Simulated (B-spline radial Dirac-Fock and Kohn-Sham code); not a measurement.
**Core and valence levels of Rn⁶²⁺**

System: the Rn⁶²⁺ ion in the configuration [Ar] 3d6; nuclear rms radius 5.6915 fm (A = 222).

These are calculated numbers from a B-spline atomic structure program; the model is relaxed Dirac-Fock hole states (ΔSCF) with Breit and QED corrections and a finite nucleus. Correlation and solid-state effects are left out. Energies are counted from the vacuum level.

All terms are in eV, carry their sign (relaxation lowers the binding energy) and add up to the binding energy; ⟨r⟩ is the mean radius of the orbital in the initial state.

| subshell | −ε (Koopmans) | relaxation | Gaunt | retardation | QED | binding energy | ⟨r⟩ (bohr) |
| --- | --- | --- | --- | --- | --- | --- | --- |
| K (1s) | 103410.5 | -48.67 | -419.65 | 39.69 | -202.11 | 102779.8 | 0.015 |
| L1 (2s) | 22409.0 | -15.23 | -50.29 | 3.74 | -32.50 | 22314.8 | 0.062 |
| L2 (2p1/2) | 21718.3 | -19.22 | -83.33 | 7.89 | -1.78 | 21621.9 | 0.051 |
| L3 (2p3/2) | 18936.5 | -15.60 | -54.39 | 12.17 | -4.11 | 18874.6 | 0.060 |
| M1 (3s) | 8357.7 | -2.21 | -11.74 | 1.05 | -8.33 | 8336.5 | 0.157 |
| M2 (3p1/2) | 8062.4 | -2.78 | -19.14 | 1.82 | -0.80 | 8041.5 | 0.147 |
| M3 (3p3/2) | 7370.0 | -2.12 | -12.56 | 3.05 | -1.29 | 7357.0 | 0.162 |
| M4,5 (3d) | 6874.1 | -2.97 | -7.44 | 1.19 | 0.19 | 6865.1 | 0.144 |

For the deepest level, K (1s), the Breit terms make up -0.370 % of the binding energy, QED -0.197 % and orbital relaxation -0.047 %.

Spin-orbit splittings: 2p 2747.4 eV, 3p 684.5 eV.

Going to the tabulated ground configuration of the next ion removes an electron from M4,5 (3d), computed at 6865.1 eV. NIST lists 6807 ± 15 eV as the ionisation energy of this species (theoretical), -58.06 eV from the computed value. Where a p, d or f shell is open in either ion the computed value averages over both j values and all terms, while the table refers to the lowest levels; that difference holds spin-orbit splitting (largest in heavy or highly charged ions), term energies where several electrons share open shells, and correlation, and it can reach 10 % or more.
